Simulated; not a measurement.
Task: These are the eigenvalues of the occupied orbitals of an atom or ion with whole-number occupations (eV). All-electron calculation, non-relativistic Kohn-Sham, TPSS, spin-polarised, spherical densities, point nucleus; meta-GGA in the generalised Kohn-Sham scheme. Program: a radial shooting solver on a logarithmic mesh with Libxc functionals.

1s up: -99154.62
1s down: -99152.06
2s up: -19674.24
2s down: -19673.26
2p up: -19129.01
2p down: -19126.98
3s up: -7085.980
3s down: -7084.413
3p up: -6831.500
3p down: -6829.274
3d up: -6368.813
3d down: -6366.468
4s up: -3543.334
4s down: -3530.556
4p up: -3427.326
4p down: -3414.863

Which element is it, and in what charge state? The configuration may be excited. Open shells, if any, are filled with parallel spins first.

Result: Z = 90, thorium, charge +56: Th56+ in [Ar] 3d10 4s2 4p4. The list shows which subshells hold electrons but not how many an open one holds; the 1s level, -3643.9 hartree, gives Z - s = 85.4 by -(Z - s)^2/2, which with screening narrows Z to a few neighbours, and the depths of the outer levels then fix element, charge and occupations together.

Run time: the calculation behind this needed 0.13 s (wall time) on one thread (processor not recorded).
